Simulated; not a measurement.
Values are calculated unless marked as measured or tabulated.
Q: Ra+, configuration [Xe] 4f14 5d10 6s1.5 6p6 7s1 7p0.5 (fractional occupations, a model configuration). Code: a radial shooting solver on a logarithmic mesh with Libxc functionals. Model: Dirac Kohn-Sham, LDA (Slater exchange, Perdew-Zunger correlation), spin-unpolarised, spherical densities, point nucleus; open shells are shared between the two j in proportion to 2j + 1.

Spin-orbit splittings of the eigenvalues, e(l+1/2) - e(l-1/2), with zeta = 2 splitting/(2l+1) and mean radii in bohr:

| shell | occ. | splitting (eV) | zeta (eV) | <r> j=l-1/2 | <r> j=l+1/2 |
|---|---|---|---|---|---|
| 2p | 6 | 3073 | 2049 | 0.04922 | 0.05891 |
| 3p | 6 | 699.5 | 466.4 | 0.1481 | 0.1656 |
| 3d | 10 | ? | ? | 0.1432 | 0.1484 |
| 4p | 6 | 178.4 | 118.9 | 0.3431 | 0.3789 |
| 4d | 10 | 33.12 | 13.25 | 0.3781 | 0.3891 |
| 4f | 14 | 8.236 | 2.353 | 0.3851 | 0.3907 |
| 5p | 6 | 39.44 | 26.29 | 0.7672 | 0.8491 |
| 5d | 10 | 5.599 | 2.240 | 0.9777 | 1.009 |
| 6p | 6 | 6.025 | 4.017 | 1.878 | 2.117 |
| 6d | 0 | 0.4108 | 0.1643 | 3.249 | 3.377 |
| 7p | 0.5 | 0.7856 | 0.5237 | 4.956 | 5.468 |

Estimate the 3d splitting.

A: 145.1 eV (zeta = 58.04 eV).

The run behind this needed 0.3 s of wall time on one thread (processor not recorded).
